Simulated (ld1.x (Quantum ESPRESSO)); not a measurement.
## Configuration tests for Ca (Z = 20) (PAW)

* Element: Ca (Z = 20)
* Generator: ld1.x (Quantum ESPRESSO) 7.5
* Type: PAW
* Functional: PBE
* Relativity: scalar-relativistic
* Frozen core: [Ne]
* Valence charge: 10
* Reference configuration: 3s2 3p6 3d0 4s2 4p0
* Partial waves: 3s (bound): rcut 1.55, rcutus 1.85 bohr; 4s (bound): rcut 1.55, rcutus 1.85 bohr; 3p (bound): rcut 1.85, rcutus 2.50 bohr; 4p (bound, empty): rcut 1.85, rcutus 2.50 bohr; 3d (bound, empty): rcut 2.05, rcutus 2.55 bohr; 3d channel at 3.2 Ry: rcut 2.05, rcutus 2.55 bohr
* Local potential: all-electron potential smoothed inside 2.05 bohr (lloc = -1)
* Core correction: Bessel-smoothed model core inside 1.05 bohr
* Augmentation charge: PSQ, inside the norm-conserving radii

Energies are relative to the spin-unpolarised reference configuration 3s2 3p6 3d0 4s2 4p0; without spin polarisation the order of configurations can differ from experiment. Not all tests gave a result: test run stopped at test 4 of 7 (negative rho).

Its overlap operator is not positive definite in a basis up to 400 Ry (lowest eigenvalue s -0.70), so the file is unfit for use: the generalised eigenproblem breaks down once the basis is large enough, and its test numbers describe a broken file.

```
valence configuration  charge  ΔE all-electron (eV)  error AE − PS (meV)
  3s2 3p6 3d0 4s1 4p0      +1                 6.309                 -1.0
  3s2 3p6 3d0 4s0 4p0      +2                18.130                 -0.1
3s2 3p6 3d0 4s1.5 4p0    +0.5                 2.504                 -0.2
```

The ghost test of this file was not conclusive.

The run behind this took 1.9 s of wall time on one thread (processor not recorded).
